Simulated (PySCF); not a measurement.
Species: 5-methyl-1-hexyne, C₇H₁₂.
Atom-mapped SMILES: `[CH:1]#[C:2][CH2:3][CH2:4][CH:5]([CH3:6])[CH3:7]` (hydrogens: H8 on C1; H9, H10 on C3; H11, H12 on C4; H13 on C5; H14, H15, H16 on C6; H17, H18, H19 on C7)

The same species was optimised twice, with GFN2-xTB and with PBE0-D3(BJ)/def2-SVP (PySCF), and the same property calculations (PySCF, gas phase) were run on both structures.

```json
{"coordinate": "C1≡C2 (Å)", "GFN2-xTB": "1.197", "PBE0-D3(BJ)/def2-SVP": "1.212", "change": "+0.015"}
{"coordinate": "C2–C3 (Å)", "GFN2-xTB": "1.449", "PBE0-D3(BJ)/def2-SVP": "1.458", "change": "+0.009"}
{"coordinate": "C4–C5 (Å)", "GFN2-xTB": "1.532", "PBE0-D3(BJ)/def2-SVP": "1.529", "change": "-0.003"}
{"coordinate": "C5–C6 (Å)", "GFN2-xTB": "1.528", "PBE0-D3(BJ)/def2-SVP": "1.525", "change": "-0.003"}
{"coordinate": "C5–C7 (Å)", "GFN2-xTB": "1.527", "PBE0-D3(BJ)/def2-SVP": "1.525", "change": "-0.002"}
{"coordinate": "C3–C4 (Å)", "GFN2-xTB": "1.533", "PBE0-D3(BJ)/def2-SVP": "1.533", "change": "0.000"}
{"coordinate": "C2–C3–C4 (°)", "GFN2-xTB": "111.8", "PBE0-D3(BJ)/def2-SVP": "113.9", "change": "+2.1"}
{"coordinate": "C3–C4–C5 (°)", "GFN2-xTB": "113.9", "PBE0-D3(BJ)/def2-SVP": "115.4", "change": "+1.5"}
{"coordinate": "C6–C5–C7 (°)", "GFN2-xTB": "109.9", "PBE0-D3(BJ)/def2-SVP": "111.0", "change": "+1.1"}
{"coordinate": "C4–C5–C7 (°)", "GFN2-xTB": "111.9", "PBE0-D3(BJ)/def2-SVP": "112.5", "change": "+0.6"}
{"coordinate": "C4–C5–C6 (°)", "GFN2-xTB": "109.5", "PBE0-D3(BJ)/def2-SVP": "110.1", "change": "+0.6"}
{"coordinate": "C1–C2–C3 (°)", "GFN2-xTB": "179.1", "PBE0-D3(BJ)/def2-SVP": "179.4", "change": "+0.3"}
{"coordinate": "C2–C3–C4–C5 (°)", "GFN2-xTB": "59", "PBE0-D3(BJ)/def2-SVP": "57", "change": "-2"}
{"coordinate": "C3–C4–C5–C6 (°)", "GFN2-xTB": "-173", "PBE0-D3(BJ)/def2-SVP": "-177", "change": "-4"}
```

Rotational constants: A = 4312, B = 1450, C = 1431 MHz (GFN2-xTB) against A = 4360, B = 1425, C = 1397 MHz (PBE0-D3(BJ)/def2-SVP). Point groups within 0.08 Å: C1 and C1.

On the GFN2-xTB structure: isotropic polarisability (au) 81.6 [CAM-B3LYP/def2-SVPD]; HOMO (eV) -9.06 [CAM-B3LYP/def2-SVPD]; LUMO (eV) 1.31 [CAM-B3LYP/def2-SVPD]; dipole (D) 0.62 [CAM-B3LYP/def2-SVPD]; HOMO (eV) -7.67 [PBE0/pcSseg-1]; LUMO (eV) 1.13 [PBE0/pcSseg-1]; dipole (D) 0.62 [PBE0/pcSseg-1]; GIAO shielding of C1 (ppm) 111.3 [PBE0/pcSseg-1]; GIAO shielding of C2 (ppm) 98.2 [PBE0/pcSseg-1]; GIAO shielding of C3 (ppm) 168.5 [PBE0/pcSseg-1]; GIAO shielding of C4 (ppm) 146.0 [PBE0/pcSseg-1]; GIAO shielding of C5 (ppm) 158.5 [PBE0/pcSseg-1]; GIAO shielding of C6/C7 (mean) (ppm) 163.0 [PBE0/pcSseg-1].

What do these properties become on the PBE0-D3(BJ)/def2-SVP structure?

```
                                    property                level  on GFN2-xTB  on PBE0-D3(BJ)/def2-SVP  change
               isotropic polarisability (au)  CAM-B3LYP/def2-SVPD         81.6                     83.3    +1.7
                                   HOMO (eV)  CAM-B3LYP/def2-SVPD        -9.06                    -9.01   +0.05
                                   LUMO (eV)  CAM-B3LYP/def2-SVPD         1.31                     1.28   -0.03
                                  dipole (D)  CAM-B3LYP/def2-SVPD         0.62                     0.61   -0.01
energy, GFN2-xTB geometry as zero (kcal/mol)  CAM-B3LYP/def2-SVPD          0.0                     -1.2    -1.2
                                   HOMO (eV)        PBE0/pcSseg-1        -7.67                    -7.62   +0.05
                                   LUMO (eV)        PBE0/pcSseg-1         1.13                     1.03   -0.10
                                  dipole (D)        PBE0/pcSseg-1         0.62                     0.61   -0.01
energy, GFN2-xTB geometry as zero (kcal/mol)        PBE0/pcSseg-1          0.0                     -0.7    -0.7
                  GIAO shielding of C1 (ppm)        PBE0/pcSseg-1        111.3                    109.4    -1.9
                  GIAO shielding of C2 (ppm)        PBE0/pcSseg-1         98.2                     97.9    -0.3
                  GIAO shielding of C3 (ppm)        PBE0/pcSseg-1        168.5                    166.6    -1.9
                  GIAO shielding of C4 (ppm)        PBE0/pcSseg-1        146.0                    146.2    +0.2
                  GIAO shielding of C5 (ppm)        PBE0/pcSseg-1        158.5                    158.1    -0.4
        GIAO shielding of C6/C7 (mean) (ppm)        PBE0/pcSseg-1        163.0                    161.5    -1.5
```

The heavy atoms differ by 0.084 Å rms after alignment. Among bonds between heavy atoms C1≡C2 changes most (+0.015 Å). Changes are differences of the printed values. Neither structure is proved a minimum here.

Conformer computed: `[CH:1]#[C:2][CH2:3][CH2:4][CH:5]([CH3:6])[CH3:7]`: C2–C3–C4–C5 57°, C3–C4–C5–C6 -177°.

Wall times with 19 atoms in the input: PBE0/pcSseg-1 NMR shielding (2 runs), 21 to 61 s each; PBE0-D3(BJ)/def2-SVP geometry optimisation, 49 s; TDDFT CAM-B3LYP/def2-SVPD (2 runs), 51 s to 3 min each. They ran on one thread of Intel Xeon 6975P-C (where recorded). This isn't a like-for-like benchmark. Some hosts were shared, so the times are rough.
